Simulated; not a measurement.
`CN[SiH](N)F` → `[CH3]`• + `[NH][SiH](N)F`•  (homolysis of the C–N bond)

Gas-phase electronic energies from the program, PBE0-D4/def2-TZVP geometries. CBS: MP2 limit from def2 TZ/QZ plus the TZ coupled-cluster correction, frozen cores. This one scheme is used for every species. Functionals use def2-TZVPP. HSE06 is defined as in plane-wave codes. No spin–orbit coupling; open shells (•) take unrestricted orbitals. Each species was taken in one conformer, which may not be the lowest.

(1) What is ΔE at CCSD(T)/CBS? (Best estimate.)

(2) What do these levels give: LDA (SPW92), PBE-D4, revPBE-D4, B97M-V, r2SCAN0-D4, ωB97X-V, PBE, BLYP, HSE06, CCSD/def2-SVP, HF/def2-TZVPP, HF/def2-QZVPP? (An estimate is asked.)

Largest T1 diagnostic among the species: 0.013.

Answers

(1) The calculation gave: +416.7 kJ/mol.

(2) The calculation gave: LDA (SPW92) 493.9, PBE-D4 409.0, revPBE-D4 394.2, B97M-V 396.2, r2SCAN0-D4 378.9, ωB97X-V 415.3, PBE 401.8, BLYP 369.7, HSE06 401.1, CCSD/def2-SVP 400.6, HF/def2-TZVPP 264.0, HF/def2-QZVPP 264.2 kJ/mol.

The D4 term adds +11.3 kJ/mol with B3LYP and +6.2 kJ/mol with PBE0; it sums over pairs of atoms, weighted by their polarisabilities, and B3LYP, whose exchange is more repulsive, gets the larger term. From BLYP to BHLYP (50 % exact exchange), in def2-TZVPP and without D4, ΔE moves by +3.3 kJ/mol. Leaving LDA and LC-ωPBE aside and taking each functional with its dispersion term where it has one, the values, not all of them listed here, spread over 36.8 kJ/mol, from r2SCAN-D4 to ωB97M-V. LDA lies +92.1 kJ/mol from PBE without D4, its usual overbinding.

B3LYP here is the variant with VWN-RPA as its local correlation; programs differ in this.

Wall-clock times of runs on species here (4 to 12 atoms): revPBE-D4/def2-TZVPP single point (3 runs), 0.4 to 6 s each; CCSD(T)/def2-SVP single point (3 runs), 0.4 to 17 s each; LC-wPBE/def2-TZVPP single point (2 runs), 1.4 to 13 s each; PBE0-D4/def2-TZVP vibrational analysis (3 runs), 3.1 s to 3.8 min each. They ran on 2 to 4 threads of Intel Xeon 6975P-C (where recorded). Some hosts were shared, and the program was a development build.
